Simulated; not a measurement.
Reactions of Cl₂H₃NSi (`N[SiH](Cl)Cl`).

Computed with an electronic-structure code on PBE0-D4/def2-TZVP structures; ΔE is electronic, products minus reactants. CCSD(T)/CBS is the MP2 limit (def2-TZVPP, def2-QZVPP) plus CCSD(T) − MP2 in def2-TZVPP, frozen cores. This one scheme is used for every species, atoms too. DFT in def2-TZVPP. No spin–orbit coupling; open shells (•) take unrestricted orbitals. One conformer a species, not always the lowest.

```
                                                                             reaction  CCSD(T)/CBS(def2) (kJ/mol)
                                           `N[SiH](Cl)Cl` + CH₄ → `C[SiH](N)Cl` + HCl                          98
                                                 `N[SiH](Cl)Cl` → H• + `N[Si](Cl)Cl`•                         411
                                                      `N[SiH](Cl)Cl` → Cl₂ + `N[SiH]`                         542
                          `N[SiH](Cl)Cl` + `OC(F)(F)F` → `FC(F)(F)O[SiH](Cl)Cl` + NH₃                           ?
                                  `N[SiH](Cl)Cl` + `[OH]`• → `[NH][SiH](Cl)Cl`• + H₂O                         -22
`N[SiH](Cl)Cl` + `N[SiH](F)[Si](N)(Cl)Cl` → `N[SiH](Cl)[Si](N)(Cl)Cl` + `N[SiH](F)Cl`                           ?
                                                     `N[SiH](Cl)Cl` → HCl + `N[Si]Cl`                         227
                                           `N[SiH](Cl)Cl` + NH₃ → `N[SiH](N)Cl` + HCl                          32
                      `N[SiH](Cl)Cl` + `N[SiH](O)O` → `N[Si@H](Cl)O[Si@@H](N)O` + HCl                           ?
                                           `N[SiH](Cl)Cl` + H–F → `N[SiH](F)Cl` + HCl                         -48
```

Q: Fill in the missing values. (Estimate.)

A: The calculation gave: `N[SiH](Cl)Cl` + `OC(F)(F)F` → `FC(F)(F)O[SiH](Cl)Cl` + NH₃: -25.9 kJ/mol; `N[SiH](Cl)Cl` + `N[SiH](F)[Si](N)(Cl)Cl` → `N[SiH](Cl)[Si](N)(Cl)Cl` + `N[SiH](F)Cl`: -13.6 kJ/mol; `N[SiH](Cl)Cl` + `N[SiH](O)O` → `N[Si@H](Cl)O[Si@@H](N)O` + HCl: -30.1 kJ/mol.

Largest T1 diagnostic: 0.015, for `N[SiH]`.

Wall times of runs on species here (2 to 14 atoms): PBE0-D4/def2-TZVPP single point (21 runs), 0.15 to 8 s each on 2 to 4 threads, plus one NVIDIA H100 GPU for 4 of the runs; CCSD(T)/def2-TZVPP single point (21 runs), 0.25 s to 3 min each on 2 to 4 threads, plus one NVIDIA H100 GPU for 7 of the runs; MP2/def2-QZVPP single point (11 runs), 3.6 to 42 s each on 2 to 4 threads, plus one NVIDIA H100 GPU for 4 of the runs; PBE0-D4/def2-TZVP vibrational analysis (17 runs), 0.8 s to 2.4 min each on 2 to 4 threads, plus one NVIDIA H100 GPU for one of the runs. The processor was AMD EPYC 7R13 (where recorded). Some hosts and some GPUs were shared, and the program was a development build.
